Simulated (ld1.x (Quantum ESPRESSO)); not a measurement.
**LDA (PZ) TM semilocal dataset for Sn (Z = 50), scalar-relativistic all-electron reference.**

ld1.x (Quantum ESPRESSO) 7.5 input, shortened:

```
&input
   title='Sn', zed=50., rel=1, dft='PZ', iswitch=3,
   config='[Kr] 4d10 5s2 5p2 5d-2'
 /
 &inputp
   pseudotype=1, tm=.true., lloc=1,
   nlcc=.false.
 /
3
5S  1  0   2.00   0.00  1.70  1.70  0.0
5D  3  2  -2.00   0.51  2.75  2.75  0.0
5P  2  1   2.00   0.00  2.85  2.85  0.0
 &test
   configts(1)='5s2 5p2'
 /
```

All-electron outer shells of the reference configuration (LDA (PZ), scalar-relativistic, ld1.x):

| shell | level (eV) | outermost node (bohr) | outermost maximum (bohr) |
| --- | --- | --- | --- |
| 4p | -89.56 | 0.41 | 0.79 |
| 4d | -25.90 | 0.39 | 0.88 |
| 5s | -10.81 | 0.98 | 2.01 |
| 5p | -3.87 | 1.09 | 2.55 |

What the tests gave:

* Cutoffs needed: 25 Ry and 55 Ry (the cutoffs (Ry, on a coarse ladder) from which the occupation-weighted sum of valence levels, in a spherical-Bessel basis at the reference potential, stays within 10 and 1 mRy of its value at 400 Ry)
* Ghost test: no extra level below or beside the all-electron valence levels (s, d, p tested); the semilocal form is local in each channel, so this says nothing of the separable form that plane-wave codes build from it (spherical-Bessel basis up to 400 Ry, 20 bohr box)
* Largest excitation error: +289 meV (all-electron minus pseudo) for 5s1 5p0, out of 7 test configurations

Generation and tests took about 2.1 s on one core of a shared server CPU.
